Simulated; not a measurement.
The structure below was handed to an optimiser as a first guess. Trisilane, multiplicity 1.

```xyz
11

Si     1.8712     0.7144    -0.0281
Si     0.1782    -0.8744    -0.1162
Si    -1.9710    -0.0740     0.1412
H      3.1789     0.2193    -0.1614
H      1.6154     1.6710    -1.1012
H      1.8085     1.4864     1.1927
H      0.4289    -1.9367     0.9537
H      0.2952    -1.6712    -1.3617
H     -2.2313     0.8695    -0.9774
H     -2.1258     0.6465     1.3715
H     -3.0484    -1.0508     0.0869
```
Charge 0, spin multiplicity 1.

### Question
What does the optimisation end at, by PBE0/def2-TZVP, unrestricted?

### Answer
After 5 energy evaluations the energy has fallen by 21.30 kJ/mol and the intended bonds are there. The end point (C2v): minimum.

Final geometry:
```xyz
11

Si     1.8221     0.7377    -0.0384
Si     0.1886    -0.9376    -0.1041
Si    -1.9624    -0.0407     0.1157
H      3.1850     0.1573    -0.1767
H      1.6023     1.7062    -1.1462
H      1.7460     1.4716     1.2535
H      0.4334    -1.9098     0.9987
H      0.2874    -1.6740    -1.3962
H     -2.2289     0.9187    -0.9898
H     -2.0812     0.6838     1.4097
H     -2.9925    -1.1132     0.0741
```

No other multiplicity that converged ends lower. At the end point <S²> = 0.00. Bonds are judged by distance (1.2 times the sum of covalent radii, 1.32 for bridging hydrogen, 1.5 where pieces are held stiffly; atoms across a flat four-ring of two O, N, S or halogen bridges, and doubly bridged s-block atoms, are not joined).
